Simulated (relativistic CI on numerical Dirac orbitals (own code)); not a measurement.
Level scheme of Bh20+

Method of calculation: Dirac-Coulomb-Breit CI, orbitals from a KLI potential per configuration, model QED (radiative potential, 1s self-energy scaled to tabulated hydrogen-like ionisation energies), unscaled Slater integrals (own radial code, finite nucleus).

Configuration list (outside the closed core [Kr] 4d10 4f14 5p6 5d10): 5s2 5f7 6s2, 5s2 5f9, 5s2 5f8 6s, 5s2 5f6 6s2 7s, 5s 5f9 6s. The list is cut by size and lacks configurations that can hold low levels.

The lowest level is 5s2 5f7 6s2 8S°_7/2, with 41 % of that term; Hund's rules for 5s2 5f7 6s2 give 8S° with J = 7/2, in agreement.

```csv
No.,Configuration,Term,J,E (eV),%,Next component (%),Landé g,jj configuration (%)
1,5s2 5f7 6s2,8S°,7/2,0.0000,41,31 6P°,1.720,5f7/2 (38)
2,5s2 5f7 6s2,8S°,7/2,3.4483,22,16 4H°,1.183,5f7/2 (54)
3,5s2 5f7 6s2,6D°,5/2,5.7470,24,24 6P°,1.430,5f5/2^5 5f7/2^2 (78)
4,5s2 5f7 6s2,4H°,9/2,6.0909,23,21 6I°,1.110,5f5/2^5 5f7/2^2 (90)
5,5s2 5f7 6s2,6I°,7/2,6.4231,23,21 4H°,1.097,5f5/2^5 5f7/2^2 (58)
6,5s2 5f7 6s2,4K°,17/2,6.8963,33,32 6I°,1.154,5f5/2^5 5f7/2^2 (80)
7,5s2 5f7 6s2,6P°,3/2,7.0457,39,23 6D°,1.942,5f5/2^5 5f7/2^2 (54)
8,5s2 5f7 6s2,6I°,11/2,7.3518,34,20 4H°,1.090,5f5/2^5 5f7/2^2 (69)
9,5s2 5f7 6s2,6I°,13/2,7.7583,34,18 4H°,1.117,5f5/2^5 5f7/2^2 (69)
10,5s2 5f7 6s2,6I°,9/2,8.0700,19,17 6F°,1.173,5f5/2^5 5f7/2^2 (55)
11,5s2 5f7 6s2,6I°,15/2,8.2310,47,23 4K°,1.170,5f5/2^5 5f7/2^2 (49)
12,5s2 5f7 6s2,4D°,7/2,8.5354,26,16 2F°,1.306,5f5/2^5 5f7/2^2 (58)
13,5s2 5f7 6s2,4G°,5/2,9.0467,20,20 6D°,1.057,5f5/2^5 5f7/2^2 (54)
14,5s2 5f7 6s2,6G°,11/2,9.4577,28,17 4H°,1.218,5f5/2^5 5f7/2^2 (64)
15,5s2 5f7 6s2,6D°,9/2,9.8223,23,21 4F°,1.220,5f5/2^4 5f7/2^3 (61)
16,5s2 5f7 6s2,6I°,7/2,10.0569,20,19 6D°,1.071,5f5/2^4 5f7/2^3 (51)
17,5s2 5f7 6s2,4D°,3/2,10.1752,27,25 4F°,0.760,5f5/2^5 5f7/2^2 (47)
18,5s2 5f7 6s2,6H°,13/2,10.2982,23,18 4H°,1.152,5f5/2^5 5f7/2^2 (66)
19,5s2 5f7 6s2,6P°,5/2,10.3255,37,19 4D°,1.425,5f5/2^4 5f7/2^3 (56)
20,5s2 5f7 6s2,6I°,17/2,10.3327,32,26 4N°,1.047,5f5/2^4 5f7/2^3 (75)
21,5s2 5f7 6s2,6I°,11/2,10.6441,29,21 4G°,1.122,5f5/2^4 5f7/2^3 (62)
22,5s2 5f7 6s2,6D°,1/2,10.6996,75,11 4D°,2.809,5f5/2^4 5f7/2^3 (59)
23,5s2 5f7 6s2,6D°,3/2,10.8728,29,23 6P°,1.619,5f5/2^4 5f7/2^3 (73)
24,5s2 5f7 6s2,4F°,7/2,10.9369,21,19 4G°,1.072,5f5/2^5 5f7/2^2 (51)
25,5s2 5f7 6s2,6I°,13/2,11.0492,34,17 4H°,1.148,5f5/2^4 5f7/2^3 (52)
26,5s2 5f7 6s2,4D°,1/2,11.3212,48,39 6F°,-0.099,5f5/2^4 5f7/2^3 (44)
27,5s2 5f7 6s2,6I°,15/2,11.7093,24,21 4I°,1.124,5f5/2^5 5f7/2^2 (42)
28,5s2 5f7 6s2,4G°,9/2,11.7442,22,16 6H°,1.086,5f5/2^4 5f7/2^3 (47)
29,5s2 5f7 6s2,4G°,9/2,12.0109,20,15 6G°,1.109,5f5/2^4 5f7/2^3 (60)
30,5s2 5f7 6s2,4N°,19/2,12.0493,39,25 2M°,1.045,5f5/2^4 5f7/2^3 (96)
```

Energies count from the lowest computed level; ° marks odd parity. Filled j subshells are mostly left out of the jj labels.

The mean weight of the leading LS term, summed over parents, in these 30 levels is 30 %, and that of the leading jj configuration (from the same eigenvectors) 60 %, so jj coupling describes them better and the LS labels are nominal.

At this charge energies of transitions that change n are usually good to better than 1 %, and those within a shell (Δn = 0) to a few per cent. Terms inside the open d or f shell come out 10 to 20 % too wide with unscaled integrals.

LS names give the leading component of a level, which can be under half, so a name can repeat, a term be missing and a line seem to break the LS rules.

The calculation behind this needed 0.97 s of wall time on one thread (processor not recorded).
